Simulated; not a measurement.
Two structures, one formula

The two ends of one reaction step of CH6ClNOSi, singlet (PBE0-D4/def2-TZVP).

A:

```
11
angstrom
Si -0.6507 0.3046 -0.3349
N 0.6374 0.4999 1.3513
O -1.1185 -0.3226 -1.8105
C 0.1702 -0.9117 -1.3831
H 1.5592 0.8054 1.0564
H -0.5589 1.7735 -0.4707
Cl -2.1375 -0.2424 1.0143
H 0.7294 -0.4043 1.8025
H 0.2754 1.1571 2.0356
H 0.9927 -0.6737 -2.0601
H 0.1014 -1.9856 -1.2008
```

B:

```xyz
11
angstrom
Si -0.8478 0.5441 0.2803
N 0.2572 0.5965 1.5708
O -0.5217 -0.7092 -0.7065
C 0.7314 -0.9051 -1.3281
H 1.5552 -0.7924 -0.6166
H -0.7818 1.8602 -0.3918
Cl -2.7978 0.2180 0.8339
H 0.3395 -0.1747 2.2145
H 0.4388 1.4754 2.0284
H 0.8764 -0.1958 -2.1496
H 0.7505 -1.9169 -1.7355
```

Program: an electronic-structure code. Basis: def2-TZVPP. Cores are frozen in the correlated methods. B3LYP uses VWN-RPA correlation.

(1) Which structure is lower at CCSD(T), and by how much? (An estimate is asked for; the value comes from the calculation.)

No T1 diagnostic of these runs exceeds 0.012.

Answers

(1) Computed: B, by 2.201 eV (electronic energy, against the other). By their contacts, A is CH₆ClNOSi ([NH3][SiH]1([Cl])[CH2][O]1) and B is CH₆ClNOSi ([CH3][O][SiH]([NH2])[Cl]).

All methods give the same order:

| method | E(B) − E(A) (eV) |
| --- | --- |
| SPW92 | -1.963 |
| PBE-D4 | -1.943 |
| BLYP-D4 | -2.130 |
| r2SCAN-D4 | -2.121 |
| B97M-V | -2.142 |
| PBE0-D4 | -2.104 |
| B3LYP-D4 | -2.255 |
| r2SCAN0-D4 | -2.222 |
| BHLYP-D4 | -2.444 |
| CAM-B3LYP-D4 | -2.324 |
| wB97X-V | -2.199 |
| wB97M-V | -2.168 |
| B2PLYP | -2.256 |
| PBE-QIDH | -2.203 |
| RPA on PBE | -2.146 |
| HF | -2.729 |
| MP2 | -2.182 |
| CCSD | -2.286 |
| CCSD(T) | -2.201 |

Labels in which every atom is bracketed show which atoms are joined, not bond orders.

For scale, one of the runs: CCSD(T)/def2-TZVPP, 261 basis functions, launched by `dft run in.yaml --threads 8 --pin off --events-out ev --progress --plain --max-ram 19148MiB`. Time: 110 s of wall clock on 8 CPU threads of an Arm Neoverse V1; the host was shared. Peak host memory: 6.1 GiB.
